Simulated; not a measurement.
Computed with an electronic-structure code on PBE0-D4/def2-TZVP structures; ΔE is electronic, products minus reactants. CCSD(T)/CBS adds triple-zeta CCSD(T) − MP2 to the extrapolated MP2 energy (def2 sets, frozen cores). Functionals use def2-TZVPP. For As outer-core shells are correlated without core-valence functions, which leaves a few kJ/mol of doubt a bond. Scalar relativity is left out up to krypton. One conformer a species, not always the lowest.

Reaction (formal exchange of groups at a C–Si bond): `C[SiH2][AsH]O` + `CC(C)N` → `CC(C)(C)N` + `O[AsH][SiH3]`

```
        species  PBE0 energy (Eh)
`C[SiH2][AsH]O`       -2642.45929
       `CC(C)N`        -174.34469
    `CC(C)(C)N`        -213.62576
 `O[AsH][SiH3]`       -2603.16332
```

**Question.** Work out ΔE.

**Answer.** ΔE = (-213.62576) + (-2603.16332) − (-2642.45929) − (-174.34469) = 0.01490 Eh = +39.1 kJ/mol. CCSD(T)/CBS gives +33.1 kJ/mol.

Largest T1 diagnostic among the species: 0.012.

In def2-TZVPP, CCSD(T) changes the Hartree–Fock value by −5.4 kJ/mol (the triples alone add −1.1 kJ/mol) and MP2 changes it by −4.3 kJ/mol.

Wall times of runs on species here (8 to 16 atoms): PBE0-D4/def2-TZVPP single point (4 runs), 2.2 to 6.5 s each; CCSD(T)/def2-TZVPP single point (4 runs), 77 s to 10 min each. They ran on 2 to 4 threads of Arm Neoverse V1 or Arm Neoverse V2 (where recorded). Some hosts were shared with other jobs. The program was a development build.
